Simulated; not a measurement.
Fm4+, configuration [Rn] 5f10.

All-electron calculation, scalar-relativistic Kohn-Sham, r2SCAN, spin-polarised, spherical densities, finite nucleus; open shells are filled with parallel spins first (spin-orbit coupling, left out, can overturn this in heavy ions); meta-GGA in the generalised Kohn-Sham scheme; Fermi nuclear charge, rms radius 5.89 fm (estimated from 0.836 A^(1/3) + 0.57 fm). Program: a radial shooting solver on a logarithmic mesh with Libxc functionals.

Energy parts (hartree):
total: -34693.7393
kinetic: 42393.7533
electron-nucleus: -89130.2298
Hartree: 12591.6744
exchange-correlation: -548.9373

Orbitals (lengths in bohr, moments of r in powers of bohr; <r^-3> diverges for s and p1/2; r(90%) holds 90 % of the orbital's charge):
orbital  occ.  eigenvalue (hartree)  <r^-3>  r(90%)
1s up       1             -5246.323       -  0.0225
1s down     1             -5246.323       -  0.0225
2s up       1             -1016.679       -  0.0790
2s down     1             -1016.678       -  0.0790
2p up       3             -817.4754   68370  0.0789
2p down     3             -817.4750   68370  0.0789
3s up       1             -265.3144       -   0.191
3s down     1             -265.2813       -   0.191
3p up       3             -210.9063   17180   0.204
3p down     3             -210.8708   17180   0.204
3d up       5             -169.5266    1749   0.193
3d down     5             -169.4993    1749   0.193
4s up       1             -72.38799       -   0.399
4s down     1             -72.37324       -   0.399
4p up       3             -54.62737    4725   0.439
4p down     3             -54.61885    4722   0.439
4d up       5             -38.78177   446.3   0.464
4d down     5             -38.77037   446.0   0.464
4f up       7             -22.79009   102.7   0.467
4f down     7             -22.76347   102.6   0.467
5s up       1             -18.06868       -   0.801
5s down     1             -17.98122       -   0.799
5p up       3             -12.41577    1201   0.913
5p down     3             -12.29596    1212   0.911
5d up       5              -6.97220   96.51    1.07
5d down     5              -6.83294   97.27    1.07
5f up       7              -1.95390   12.86    1.58
5f down     3              -1.82459   12.64    1.62
6s up       1              -3.95827       -    1.73
6s down     1              -3.86041       -    1.75
6p up       3              -2.54176   210.1    2.13
6p down     3              -2.48062   201.2    2.16
6d up       0              -1.28764   10.79    3.01
6d down     0              -1.25422   10.36    3.06
7s up       0              -1.21550       -    3.82
7s down     0              -1.18921       -    3.87

The highest occupied level is 5f down at -49.650 eV. The spin density at the nucleus is -9.6 e/bohr^3 (1s 0.1, 2s -2.1, 3s -37.2, 4s 47.7, 5s -129.6, 6s 111.5). For comparison, the ionisation energy in NIST's Atomic Spectra Database is 55 eV (theoretical). In exact Kohn-Sham theory the highest level is minus the ionisation energy, but local and semilocal functionals leave it too shallow, through self-interaction and a potential that decays too fast; potentials with the right tail come closer. Spin moment in Bohr magnetons: 4. The electron density at the nucleus is 1.368e+07 e/bohr^3 (large components only). The density falls to 0.001 e/bohr^3 at r = 3.14 bohr.

Timing: the calculation behind this took 0.36 s (wall time) on one thread (processor not recorded).
